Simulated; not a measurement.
The numbers below are computed, except where a source is named.
All-electron atom: Kr2+ in [Ar] 3d9 4s2 4p4 5s1 (not the ground configuration).

Code: a radial shooting solver on a logarithmic mesh with Libxc functionals. Model: Dirac Kohn-Sham, PBE, spin-unpolarised, spherical densities, point nucleus; open shells fill j = l - 1/2 first.

Energy parts (eV):
| part | energy |
|---|---|
| total | -75791.313 |
| kinetic | 77845.523 |
| electron-nucleus | -181697.543 |
| Hartree | 30639.349 |
| exchange-correlation | -2578.643 |

Orbitals (lengths in bohr, moments of r in powers of bohr; <r^-3> diverges for s and p1/2):
orbital	occ.	eigenvalue (eV)	<r^-3>
1s1/2	2	-14203.68	-
2s1/2	2	-1915.131	-
2p1/2	2	-1735.552	-
2p3/2	4	-1681.733	1427
3s1/2	2	-310.2829	-
3p1/2	2	-246.8189	-
3p3/2	4	-238.6945	217.7
3d3/2	4	-128.3398	28.94
3d5/2	5	-126.9672	27.96
4s1/2	2	-54.4114	-
4p1/2	2	-38.6541	-
4p3/2	2	-37.6842	26.12
4d3/2	0	-16.2492	1.822
4d5/2	0	-16.1651	1.763
5s1/2	1	-15.0995	-
5p1/2	0	-11.4868	-
5p3/2	0	-11.3276	4.312

The highest occupied level is 5s1/2 at -15.099 eV. The configuration is held as typed, so some empty levels lie below it. Summed over all electrons, <r^2> = 36.58 bohr^2, which gives a Langevin (diamagnetic) susceptibility term of -29 x 10^-6 cm^3/mol.

Run time: the run behind this took 0.13 s (wall time) on one thread (processor not recorded).
